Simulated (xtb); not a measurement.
C$_{6}$H$_{14}$B, charge +3, singlet, at the geometry of the source list, not relaxed at this charge (a state made from the parent by changing its charge).

xtb was given this input:
```
$ xtb mol.xyz --gfn 2 --chrg 3 --uhf 0 --json

# file mol.xyz
21

C     -1.15650000     1.72740000     0.33810000
C     -1.16410000     1.34330000    -0.96890000
B      0.07770000     0.20820000    -0.11650000
C     -0.43050000    -1.16540000     0.36340000
C     -1.90980000    -1.55100000     0.26410000
C      1.54000000     0.64170000    -0.36040000
C      2.63050000    -0.28080000     0.20100000
H     -0.56190000     2.56210000     0.68120000
H     -1.83810000     1.30390000     1.06240000
H     -0.62500000     1.91100000    -1.71430000
H     -1.90660000     0.65070000    -1.34340000
H      0.16300000    -1.96140000    -0.10250000
H     -0.13240000    -1.24440000     1.42240000
H     -2.21090000    -1.64960000    -0.77680000
H     -2.07500000    -2.51360000     0.74140000
H     -2.56120000    -0.82790000     0.74810000
H      1.70730000     0.70570000    -1.44610000
H      1.73500000     1.66410000    -0.01920000
H      3.61380000     0.11140000    -0.03870000
H      2.54880000    -0.35590000     1.27990000
H      2.55560000    -1.27930000    -0.21540000
```

Q: Predict the total energy from GFN2-xTB (xtb).

A: -522.2142 eV

Q: Give the partial charges in atom order at the level GFN2-xTB.

A: C1 -0.01, C2 -0.05, B3 0.32, C4 -0.14, C5 -0.12, C6 -0.14, C7 -0.13, H8 0.21, H9 0.20, H10 0.22, H11 0.21, H12 0.21, H13 0.25, H14 0.22, H15 0.31, H16 0.19, H17 0.25, H18 0.26, H19 0.30, H20 0.21, H21 0.23

Q: Give the HOMO-LUMO gap at the level GFN2-xTB.

A: 0.07 eV. The frontier orbitals are nearly degenerate and fractionally occupied (1.76, 1.73 and 0.52 electrons) through thermal smearing, so this is no clean closed-shell singlet, and the run doesn't show which spin state is lowest.
